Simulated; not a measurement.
Kinetic energies: the exact non-interacting value of the Kohn-Sham orbitals and orbital-free approximations, in hartree. Species: Lu3+ [Xe] 4f14; Lr3+ [Rn] 5f14; Fr+ [Rn]; Fr [Rn] 7s1. All-electron calculation, non-relativistic Kohn-Sham, exchange-only PBE, spin-polarised, spherical densities, point nucleus. Program: a radial shooting solver on a logarithmic mesh with Libxc functionals. Every spin shell is full or empty, so the densities are truly spherical. Functionals are evaluated on that one density, not self-consistently.

functional,Lu3+,Lr3+,Fr+,Fr
exact,13850.0,33555.0,22474.2,22474.3
Thomas-Fermi,13177,32132,21468,21468
von Weizsacker,5111.8,10907,7733.5,7733.5
TF + vW,18288,43038,29201,29202
TF + vW/9,13745,33343,22327,22327
TF + vW/5,14199,34313,23015,23015
APBEK,13848,33574,22488,22488
revAPBEK,13869,33614,22517,22517
Perdew 92,13746,33346,22329,22329
PG1,15645,37334,25175,25175
Ernzerhof,13776,33405,22372,22372

Cost: 4 timed runs behind this took 0.25 to 0.32 s of wall time each, on one thread (processor not recorded).
